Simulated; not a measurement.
Db III, configuration [Rn] 5f14 6d2 7s1. Calculated with a radial shooting solver on a logarithmic mesh with Libxc functionals: Dirac Kohn-Sham, BLYP, spin-unpolarised, spherical densities, point nucleus; open shells are shared between the two j in proportion to 2j + 1; speed of light set to 171.295 atomic units (1.25 times the physical value, a model run).

Spin-orbit splittings of the eigenvalues, e(l+1/2) - e(l-1/2), with zeta = 2 splitting/(2l+1) and mean radii in bohr:

| shell | occ. | splitting (eV) | zeta (eV) | <r> j=l-1/2 | <r> j=l+1/2 |
|---|---|---|---|---|---|
| 2p | 6 | 3977 | 2651 | 0.04171 | 0.04892 |
| 3p | 6 | 939.8 | 626.5 | 0.1226 | 0.1352 |
| 3d | 10 | ? | ? | 0.1160 | 0.1198 |
| 4p | 6 | 259.9 | 173.2 | 0.2742 | 0.2977 |
| 4d | 10 | 53.93 | 21.57 | 0.2900 | 0.2971 |
| 4f | 14 | 16.12 | 4.605 | 0.2773 | 0.2807 |
| 5p | 6 | 69.87 | 46.58 | 0.5697 | 0.6187 |
| 5d | 10 | 12.40 | 4.958 | 0.6663 | 0.6834 |
| 5f | 14 | 2.267 | 0.6477 | 0.8688 | 0.8842 |
| 6p | 6 | 11.39 | 7.591 | 1.336 | 1.487 |
| 6d | 2 | 0.9796 | 0.3919 | 2.090 | 2.169 |

Estimate the 3d splitting.

Answer. 209.3 eV (zeta = 83.70 eV).

Time and hardware: the calculation behind this took 0.31 s (wall time) on one thread (processor not recorded).
